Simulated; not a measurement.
Pa V, 87 electrons, occupied as [Rn] 5f1.

All-electron calculation, scalar-relativistic Kohn-Sham, LDA (Slater exchange, Perdew-Wang correlation), spin-unpolarised, spherical densities, finite nucleus; Fermi nuclear charge, rms radius 5.6995 fm. Program: a radial shooting solver on a logarithmic mesh with Libxc functionals.

Energy parts (Ry):
part                        energy
total                  -54348.9775
kinetic                 63534.1671
electron-nucleus      -137029.0782
Hartree                 20041.4442
exchange-correlation     -895.5106

Orbitals (lengths in bohr, moments of r in powers of bohr):
orbital	occ.	eigenvalue (Ry)	<r^4>
1s	2	-8293.803	2.082e-07
2s	2	-1546.843	0.00002866
2p	6	-1291.808	0.00002575
3s	2	-391.1645	0.001012
3p	6	-320.1273	0.001195
3d	10	-257.1200	0.0009215
4s	2	-100.9594	0.02062
4p	6	-77.72326	0.02849
4d	10	-53.89865	0.03599
4f	14	-28.49886	0.04250
5s	2	-24.44287	0.3778
5p	6	-17.27345	0.6218
5d	10	-9.62483	1.291
6s	2	-6.00004	8.291
6p	6	-4.18226	17.27
5f	1	-2.81113	9.544
6d	0	-2.37702	58.54
7s	0	-2.19877	147.3

The highest occupied level is 5f at -38.247 eV. For comparison, the ionisation energy in NIST's Atomic Spectra Database is 44.3 eV (theoretical). In exact Kohn-Sham theory the highest level is minus the ionisation energy, but local and semilocal functionals leave it too shallow, through self-interaction and a potential that decays too fast; potentials with the right tail come closer. The density falls to 0.001 e/bohr^3 at r = 3.46 bohr.

Beside tabulated values, note that spin-unpolarised runs miss the spin-polarisation part of the exchange energy of open shells, and scalar-relativistic runs lack spin-orbit coupling.

Time and hardware: the calculation behind this took 0.23 s of wall time on one thread (processor not recorded).
